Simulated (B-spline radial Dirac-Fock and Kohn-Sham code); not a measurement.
## Cf²⁺: non-radiative channels of the 3p1/2 vacancy

System: Cf²⁺ in the configuration 1s2 2s2 2p6 3s2 3p6 3d10 4s2 4p6 4d10 4f14 5s2 5p6 5d10 5f10 6s2 6p6.

These are calculated numbers from a radial atomic solver; the model is independent-particle rates on relativistic LDA orbitals of the hole state (multipoles up to L = 3, Coulomb Auger matrix elements, transition energies from Dirac-Fock). Kinetic energies are configuration averages from the vacuum level; the two-hole energies are estimated from single-hole states.

```csv
transition,kinetic energy (eV),width (meV),share (%)
M2-M3N4,165.4,176,1.1
M2-M4N2,166.4,852,5.5
M2-M5N1,212.9,119,0.8
M2-M3N5,227.1,323,2.1
M2-M5N2,402.7,957,6.2
M2-M4N3,504.9,469,3.0
M2-M3N6,622.5,470,3.0
M2-M3N7,640.0,366,2.4
M2-M4N4,806.0,274,1.8
M2-M4N5,865.3,508,3.3
M2-M4N6,1264.5,2690,17.3
M2-M4N7,1278.7,4260,27.4
M2-M4O1,1401.1,212,1.4
M2-M4O2,1481.0,177,1.1
M2-M5N6,1498.8,160,1.0
M2-M4O3,1566.4,112,0.7
M2-M5O2,1717.7,148,1.0
M2-M4O6,1828.6,160,1.0
M2-M4O7,1830.3,261,1.7
M2-N2N3,3370.2,159,1.0
M2-N2N4,3675.5,164,1.1
M2-N2N5,3729.7,253,1.6
M2-N2N7,4141.9,170,1.1
M2-N6N7,5234.4,178,1.1
```

Coster-Kronig rates are the weakest part of this model and often come out 1.5 to 2.5 times too large. The listed channels hold 88 % of the non-radiative rate. Summed by principal shells, of 15.5 eV in all: MMN 76.4 %, MMO 10.5 %, MNN 9.0 %, MNO 2.7 %, MMP 0.9 %, MNP 0.3 %.
